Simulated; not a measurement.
Polarisability of the chlorine ion Cl7+, [Ne], at imaginary frequency. Calculated with a radial shooting solver on a logarithmic mesh with Libxc functionals: scalar-relativistic Kohn-Sham, LB94 model potential, spin-polarised, spherical densities, finite nucleus; Fermi nuclear charge, rms radius 3.3654 fm. Response by self-consistent Sternheimer equations with the Hartree and adiabatic LDA kernel, the relativistic mass of each level held fixed and spin-orbit coupling left out.

w (hartree),alpha1(iw) (bohr^3),alpha2(iw) (bohr^5)
0.00266,0.05275,0.01861
0.0143,0.05275,0.01861
0.0360,0.05274,0.01861
0.0697,0.05274,0.01860
0.118,0.05274,0.01860
0.186,0.05273,0.01860
0.280,0.05271,0.01859
0.413,0.05266,0.01858
0.605,0.05256,0.01855
0.892,0.05234,0.01848
1.35,0.05184,0.01833
2.12,0.05058,0.01795
3.59,0.04704,0.01685
6.94,0.03676,0.01357
17.5,0.01535,0.006012

Static values: alpha1 = 0.05275 bohr^3 (0.007816 angstrom^3; uncoupled 0.05796), alpha2 = 0.01861 bohr^5, alpha3 = 0.01034 bohr^7. C6 = 0.02281, C8 = 0.04185, triple-dipole C9 = 0.0008804 atomic units. One-pole (London) frequency 4 C6 / (3 alpha1^2) = 10.930 hartree, against 12.591 for minus the highest occupied eigenvalue.

The run behind this took 0.25 s of wall time on one thread (processor not recorded).
